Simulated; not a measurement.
Task: The mean radii <r> (bohr) of the occupied orbitals of an atom or ion are listed with their occupations. Method: scalar-relativistic Kohn-Sham, LDA (Slater exchange, VWN5 correlation), spin-unpolarised, spherical densities, finite nucleus; Fermi nuclear charge, rms radius of each element as measured or else 0.836 A^(1/3) + 0.57 fm; computed with a radial shooting solver on a logarithmic mesh with Libxc functionals.

orbital  occ.       <r>
1s          2  0.009989
2s          2   0.04193
2p          6   0.04206
3s          2    0.1094
3p          6    0.1187
3d         10    0.1095
4s          2    0.2334
4p          6    0.2613
4d         10    0.2699
4f         14    0.2564
5s          2    0.4611
5p          6    0.5330
5d         10    0.6028
6s          2    0.9502
5f         14    0.7302
6p          6     1.197
7s          1     2.568
6d         10     1.860

Name the element and its charge.

Result: Z = 111, roentgenium, charge 0: Rg in [Rn] 5f14 6d10 7s1. The 1s radius gives Z: for a bare nucleus <r> = (2 gamma + 1)/(2Z) with gamma = sqrt(1 - (Z/c)^2), 0.009788 bohr for Z = 111, and screening makes it slightly larger (0.009989 here). The occupations add up to 111, and the charge is Z minus that.

The calculation behind this took 0.19 s (wall time) on one thread (processor not recorded).
